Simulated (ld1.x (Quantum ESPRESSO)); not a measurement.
Before and after: TM potential for Am

```
Element                 : americium
Generator               : ld1.x (Quantum ESPRESSO) 7.5
Type                    : norm-conserving Troullier–Martins (Kleinman–Bylander form)
Functional              : LDA (PZ)
Relativity              : scalar-relativistic
Frozen core             : [Rn]
Valence charge          : 9
Reference configuration : 5f7 6d0 7s1 7p1
Partial waves           : 7p (bound): rc 4.20 bohr; 6d (bound, empty): rc 3.90 bohr; 5f (bound): rc 1.45 bohr; 7s (bound): rc 3.30 bohr
Local potential         : the s channel
Core correction         : Bessel-smoothed model core inside 0.70 bohr
```

All-electron outer shells of the reference configuration (LDA (PZ), scalar-relativistic, ld1.x):

| shell | level (eV) | outermost node (bohr) | outermost maximum (bohr) |
| --- | --- | --- | --- |
| 6s | -52.71 | 0.73 | 1.26 |
| 6p | -24.66 | 0.83 | 1.52 |
| 7s | -5.09 | 1.65 | 3.31 |
| 5f | -4.28 | 0.41 | 0.96 |
| 6d | -2.55 | 1.01 | 2.39 |
| 7p | -1.75 | 2.13 | 4.93 |

Change: wave 5f (bound): rc 1.45 bohr becomes 5f (bound): rc 1.96 bohr.

Cutoffs: the cutoffs (Ry, on a coarse ladder) from which the occupation-weighted sum of valence levels, in a spherical-Bessel basis at the reference potential, stays within 10 and 1 mRy of its value at 400 Ry; they do not see the model core or the augmentation charge, which bear on the density cutoff. Errors are all-electron minus pseudo energies relative to the spin-unpolarised reference configuration.

**Question.** Predict the effect on cutoff, ghosts and configuration errors.

**Answer.** The potential gets softer (120 Ry and 140 Ry → 90 Ry and 120 Ry); of the 7 tests that both files solve, the error grows in 2 and shrinks in 0 by more than 15 % and 0.3 meV (median size 47.9 → 46.9 meV); neither file shows a bound ghost at the reference potential, the only one tested. A larger radius leaves more room for a smooth pseudo-wave, so fewer plane waves are needed.

```csv
quantity,base,changed
"cutoff, loose",120 Ry,90 Ry
"cutoff, tight",140 Ry,120 Ry
loose cutoff by channel (10 mRy a level),"p 6 Ry, f 110 Ry, s 6 Ry","p 6 Ry, f 80 Ry, s 6 Ry"
bound ghosts,none,none
"tests counted (converged, no solver errors)",8 of 9,8 of 9
"error for 5f7 6d0 7s2 7p0, meV [ΔE -3.19 eV]",-6.4,-6.1
"error for 5f7 6d0 7s1 7p0, meV [ΔE 3.45 eV]",-4.1,-4.1
"error for 5f7 6d0 7s0 7p0, meV [ΔE 15.59 eV]",-48,-47
"error for 5f5 6d0 7s0 7p0, meV [ΔE 75.80 eV]",-4719,-4350
"error for 5f7 6d0.5 7s1.5 7p0, meV [ΔE -1.83 eV]",-13,-13
"error for 5f7 6d0 7s1 7p1 (spin-polarised), meV [ΔE -6.42 eV]",+145,+536
"error for 5f7 6d0 7s2 7p0 (spin-polarised), meV [ΔE -8.89 eV]",+163,+552
s: phases at 4.55 bohr within 0.05 rad from the reference energy up to (Ry; the scan ends near 5),0.8,0.8
p: phases at 4.55 bohr within 0.05 rad from the reference energy up to (Ry; the scan ends near 5),n/a,n/a
d: phases at 4.55 bohr within 0.05 rad from the reference energy up to (Ry; the scan ends near 5),0.6,0.6
f: phases at 4.55 bohr within 0.05 rad from the reference energy up to (Ry; the scan ends near 5),0.3,0.3
```

Base: Tests not counted: 5f7 6d0 7s1.5 7p0 (solver errors, printed error -3.5 meV). These tests converged, but a pseudo level misses the all-electron one widely, so the file describes the atom poorly there or has found another state: 5f5 6d0 7s0 7p0: 5f by 5.0 eV (a node warning on the way). Changed file: Tests not counted: 5f8 6d0 7s0 7p0 (solver errors, printed error -649 meV). These tests converged, but a pseudo level misses the all-electron one widely, so the file describes the atom poorly there or has found another state: 5f5 6d0 7s0 7p0: 5f by 4.5 eV (a node warning on the way).

The phases are scanned on a grid, which can step over a narrow ghost, so a range of agreement may be shorter than given.

Of two timed runs behind this, the shorter took 3.2 s of wall time and the longer 3.4 s, on one thread (processor not recorded).
